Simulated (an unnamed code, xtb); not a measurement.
# Isomers of CH3BrFIn in order of energy

3 gas-phase structures of CH3BrFIn, found in a search over its isomers (lower ones may exist). Each was relaxed with GFN2-xTB:

A. `F[CH2][InH][Br]`, a singlet
B. `[CH3][In]([F])[Br]`, a singlet
C. a singlet given by its coordinates

C (Å):

```xyz
7

C     0.1657    0.1094   -0.8739
Br   -1.6101   -0.1940   -0.1599
F     1.1510   -2.2449    0.9287
In   -0.7221   -2.6513    1.7689
H     0.4426    1.1339   -0.6507
H     0.1258   -0.0604   -1.9443
H     0.8339   -0.5942   -0.3895
```

Close contacts (Å): C1–Br2 1.94, Br2–In4 3.25, F3–In4 2.09, C1–H5 1.08, C1–H6 1.08, C1–H7 1.08.

Question: Estimate their order in r2SCAN-D4/def2-SVP energy at these geometries, lowest first.

Answer: Calculated order at r2SCAN-D4/def2-SVP: B (0.0), C (11.7), A (41.5) kcal/mol.

Energies above the lowest of each column, in kcal/mol; the last columns are at B3LYP-D3(BJ)/def2-SVP geometries:

```
structure  GFN2-xTB  HF/STO-3G  r2SCAN-D4/def2-SVP  B3LYP-D3(BJ)/def2-SVP  CCSD(T)/def2-SVP + ΔMP2/def2-TZVPP
        B      19.4        0.0                 0.0                    0.0                                 0.0
        C       0.0       82.4                11.7                    4.8                                 9.3
        A      59.4       17.7                41.5                   38.8                                42.8
```

CCSD(T)/def2-SVP + ΔMP2/def2-TZVPP puts B lowest; GFN2-xTB picks C. Some further structures that were screened fall inside this span and aren't listed. Flexible structures stand in one conformer each, not always the lowest. B keeps a small imaginary mode. The ΔMP2 step shifts differences by up to 5.8 kcal/mol, which makes them less sure. Atoms past krypton carry core potentials in the def2 sets, without spin–orbit terms. ΔMP2 is the change of the MP2 energy from the smaller to the larger basis.

Programs: unnamed code, xtb 6.7.1.

Wall time of the runs with 7 atoms in the input: unnamed code (18 runs), 0.65 s to 1.9 min each. They ran on 2 threads of Intel Xeon at 2.7 GHz. The times give a sense of scale. The hosts were shared with other jobs. The unnamed code was a development build.
